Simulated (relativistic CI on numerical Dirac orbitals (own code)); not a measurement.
## Line list: Electric-dipole lines, Mt⁷²⁺

Method of calculation: Dirac-Coulomb-Breit CI, orbitals from a KLI potential per configuration, QED by a radiative potential, unscaled Slater integrals (own radial code, finite nucleus).

Configurations in the expansion (outside the closed core [Ar] 3d10): 4s2 4p6 4d, 4s2 4p6 4f, 4s2 4p5 4d2, 4s2 4p5 4d 4f, 4s 4p6 4d2, 4s 4p6 4d 4f, 4s2 4p6 5s, 4s2 4p6 5p, 4p6 4d3, 4p5 4d4, 4p5 4d3 4f, 4s 4p6 4f2, 4s 4p5 4f3, 4p6 4f3. Double excitations out of closed p, d and f shells are left out; levels of such configurations are missing from the list, as are those of other unlisted configurations, and high levels can miss mixing partners.

| λ vac (Å) | Lower | Upper | A (s⁻¹) | log gf | S velocity/length |
| --- | --- | --- | --- | --- | --- |
| 11.078 | 4s2 4p6 4d 2D_3/2 [1] | 4s2 4p5 4d2 2D°_3/2 [110] | 5.56e+13 | 0.61 | 0.89 |
| 11.100 | 4s2 4p6 4f 2F°_7/2 [24] | 4s2 4p5 4d 4f 2D_5/2 [157] | 3.42e+13 | 0.58 | 0.84 |
| 11.126 | 4s2 4p6 4d 2D_5/2 [2] | 4s2 4p5 4d2 2P°_3/2 [118] | 3.58e+13 | 0.42 | 0.92 |
| 11.154 | 4s2 4p6 4d 2D_3/2 [1] | 4s2 4p5 4d2 2P°_1/2 [109] | 2.66e+13 | 0.00 | 0.94 |
| 11.154 | 4s2 4p6 4d 2D_5/2 [2] | 4s2 4p5 4d2 2F°_7/2 [117] | 3.58e+13 | 0.73 | 0.90 |
| 11.157 | 4s2 4p6 4f 2F°_7/2 [24] | 4s2 4p5 4d 4f 2G_9/2 [156] | 3.04e+13 | 0.75 | 0.90 |
| 11.186 | 4s2 4p6 4f 2F°_7/2 [24] | 4s2 4p5 4d 4f 2F_7/2 [155] | 3.21e+13 | 0.68 | 0.88 |
| 11.190 | 4s2 4p6 4d 2D_5/2 [2] | 4s2 4p5 4d2 2D°_5/2 [116] | 3.66e+13 | 0.61 | 0.88 |
| 11.490 | 4s2 4p6 4d 2D_3/2 [1] | 4s2 4p5 4d2 4G°_5/2 [108] | 9.24e+12 | 0.04 | 0.90 |
| 12.108 | 4s2 4p5 4d2 4F°_5/2 [5] | 4s 4p6 4d2 4F_5/2 [120] | 1.11e+13 | 0.17 | 0.92 |
| 12.109 | 4s2 4p5 4d 4f 2I_11/2 [35] | 4s 4p6 4d 4f 4H°_9/2 [182] | 2.33e+13 | 0.71 | 0.95 |
| 12.115 | 4s2 4p5 4d2 2H°_11/2 [13] | 4s 4p6 4d2 2G_9/2 [130] | 2.23e+13 | 0.69 | 1.01 |
| 12.124 | 4s2 4p5 4d2 2G°_7/2 [6] | 4s 4p6 4d2 4F_5/2 [120] | 2.56e+13 | 0.53 | 0.98 |
| 12.128 | 4s2 4p5 4d2 4D°_3/2 [3] | 4s 4p6 4d2 4F_3/2 [119] | 1.58e+13 | 0.14 | 0.92 |
| 12.167 | 4s2 4p5 4d2 4F°_7/2 [10] | 4s 4p6 4d2 4F_5/2 [128] | 1.70e+13 | 0.35 | 0.98 |
| 12.168 | 4s2 4p5 4d2 4G°_9/2 [9] | 4s 4p6 4d2 4F_7/2 [127] | 2.22e+13 | 0.60 | 1.00 |
| 12.174 | 4s2 4p5 4d2 4G°_11/2 [25] | 4s 4p6 4d2 4F_9/2 [142] | 2.19e+13 | 0.69 | 1.01 |
| 24.183 | 4s2 4p6 4d 2D_3/2 [1] | 4s2 4p6 4f 2F°_5/2 [23] | 7.52e+12 | 0.60 | 0.87 |
| 24.837 | 4s2 4p5 4d2 4F°_5/2 [5] | 4s2 4p5 4d 4f 4G_7/2 [45] | 2.60e+12 | 0.28 | 0.94 |
| 24.855 | 4s2 4p5 4d2 4D°_3/2 [3] | 4s2 4p5 4d 4f 4F_5/2 [43] | 2.12e+12 | 0.07 | 0.89 |
| 25.015 | 4s2 4p5 4d2 2G°_7/2 [6] | 4s2 4p5 4d 4f 2H_9/2 [44] | 3.28e+12 | 0.49 | 0.99 |
| 25.334 | 4s2 4p5 4d2 2H°_11/2 [13] | 4s2 4p5 4d 4f 2I_13/2 [73] | 2.66e+12 | 0.55 | 0.95 |
| 25.353 | 4s2 4p5 4d2 4G°_9/2 [9] | 4s2 4p5 4d 4f 4H_11/2 [68] | 1.72e+12 | 0.30 | 0.98 |
| 25.631 | 4s2 4p6 4d 2D_3/2 [1] | 4s2 4p5 4d2 2P°_1/2 [22] | 5.48e+12 | 0.03 | 0.83 |
| 25.635 | 4s2 4p6 4d 2D_5/2 [2] | 4s2 4p5 4d2 2D°_5/2 [33] | 6.51e+12 | 0.59 | 0.76 |
| 25.826 | 4s2 4p6 4d 2D_5/2 [2] | 4s2 4p5 4d2 2P°_3/2 [32] | 4.83e+12 | 0.29 | 0.84 |
| 26.089 | 4s2 4p6 4d 2D_3/2 [1] | 4s2 4p5 4d2 2D°_3/2 [21] | 4.75e+12 | 0.29 | 0.76 |
| 26.658 | 4s2 4p6 4d 2D_5/2 [2] | 4s2 4p5 4d2 2F°_7/2 [31] | 3.02e+12 | 0.41 | 0.81 |
| 27.165 | 4s2 4p6 4f 2F°_5/2 [23] | 4s2 4p5 4d 4f 2G_7/2 [89] | 5.83e+12 | 0.71 | 0.89 |
| 30.728 | 4s2 4p5 4d2 4G°_11/2 [25] | 4s2 4p5 4d 4f 4H_13/2 [94] | 1.99e+12 | 0.60 | 0.98 |

Terms are leading LS components. Brackets give the number of a level in order of energy, since labels repeat. The list gives strong lines, with weight on those to low levels, among the lowest 200 of 2140 levels, so that lines to higher ones, which can be the strongest, are missing. Levels whose partners in the same complex of configurations lie outside the list can be far off, and so can their lines. Rates are taken at the computed energies, electric ones in the length gauge. A velocity-to-length ratio far from 1 marks an uncertain rate.

At this charge energies of transitions that change n are usually good to better than 1 %, and those within a shell (Δn = 0) to a few per cent.

LS names give the leading component of a level, which can be under half, so a name can repeat, a term be missing and a line seem to break the LS rules.

Cost: the calculation behind this took 1.5 s (wall time) on one thread of Arm Neoverse V2. The host was shared with other jobs.
